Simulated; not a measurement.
Polarisabilities and homonuclear dispersion coefficients (atomic units). All-electron calculation, scalar-relativistic Kohn-Sham, LDA (Slater exchange, Perdew-Wang correlation), spin-polarised, spherical densities, finite nucleus; open shells are filled with parallel spins first (spin-orbit coupling, left out, can overturn this in heavy ions); Fermi nuclear charge, rms radius of each element as measured or else 0.836 A^(1/3) + 0.57 fm. Program: a radial shooting solver on a logarithmic mesh with Libxc functionals. Response by self-consistent Sternheimer equations with the Hartree and adiabatic LDA kernel, the relativistic mass of each level held fixed and spin-orbit coupling left out. For heavy and open-shell atoms this level of theory can miss by tens of per cent. "Uncoupled" leaves out the induced potential. Quadrupole and octupole values are given only where no p, d or f shell is open.

| species | configuration | alpha1 (bohr^3) | alpha1, uncoupled | alpha2 (bohr^5) | alpha3 (bohr^7) | C6 | C8 | recommended alpha1 |
|---|---|---|---|---|---|---|---|---|
| Mo | [Kr] 4d5 5s1 | 71.31 | 124.1 | - | - | 742.2 | - | 87 +/- 6 |
| Fr+ | [Rn] | 20.50 | 34.85 | 126.1 | 1599 | 211.9 | 6821 | - |
| Lu+ | [Xe] 4f14 6s2 | 55.40 | 98.98 | 882.1 | 7878 | 539.4 | 33300 | - |
| Cl | [Ne] 3s2 3p5 | 15.84 | 23.76 | - | - | 100.8 | - | 14.6 +/- 0.1 |
| Md+ | [Rn] 5f13 7s1 | 43.35 | 69.91 | - | - | 363.4 | - | - |

Recommended values: Schwerdtfeger and Nagle, table of static dipole polarisabilities (2023 update), measured or computed.

Time and hardware: 5 timed runs behind this took 0.67 to 6.1 s of wall time each (median 2.7 s), on one thread (processor not recorded).
